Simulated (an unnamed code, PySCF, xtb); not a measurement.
Reaction R1 → P1 + P2, each structure at its B3LYP-D3(BJ)/def2-TZVP stationary point, reached from a drawn start (curvature not checked).
R1, FH7OSi2 (SMILES F.[SiH3]O[SiH3]) (charge 0, multiplicity 1):
```xyz
11

Si     1.522    -0.114     0.519
O     -0.005    -0.061    -0.142
Si    -1.494     0.488     0.359
H      2.404    -0.743    -0.481
H      1.967     1.263     0.825
H      1.484    -0.911     1.765
H     -1.890    -0.237     1.586
H     -2.442     0.225    -0.738
H     -1.407     1.936     0.646
F     -0.083    -1.107    -2.602
H     -0.055    -0.739    -1.737
```
P1, FH3Si (SMILES F[SiH3]) (charge 0, multiplicity 1):
```xyz
5

Si    -0.04233     0.00111    -0.00934
F      1.52552    -0.04013     0.33675
H     -0.38344     1.36893    -0.45038
H     -0.30448    -0.97415    -1.08727
H     -0.79537    -0.35577     1.21024
```
P2, H4OSi (SMILES O[SiH3]) (charge 0, multiplicity 1):
```xyz
6

Si    -0.395     0.027     0.055
O      1.199    -0.321     0.319
H     -0.617     1.485    -0.115
H     -0.911    -0.658    -1.156
H     -1.115    -0.455     1.250
H      1.840    -0.078    -0.353
```

P less R. No zero-point or thermal terms. One arrangement of each flexible species, with no search for the lowest. No counterpoise correction.

Codes used: unnamed code (Gaussian basis) for Hartree–Fock, density functionals and correlated methods; PySCF for the D3/D4 terms; xtb for the GFN methods. All values are computed, each at the level named.

One of these levels gives -570.5 meV for the reaction energy. Which?
A) PBE-D4/def2-TZVPPD
B) GFN1-xTB
C) revPBE-D3(BJ)/def2-TZVPPD
D) PBE0/def2-TZVPPD

B, GFN1-xTB. The others give 58.3 (PBE-D4/def2-TZVPPD), 35.6 (revPBE-D3(BJ)/def2-TZVPPD), -23.7 (PBE0/def2-TZVPPD)

The unnamed code is an electronic-structure program.
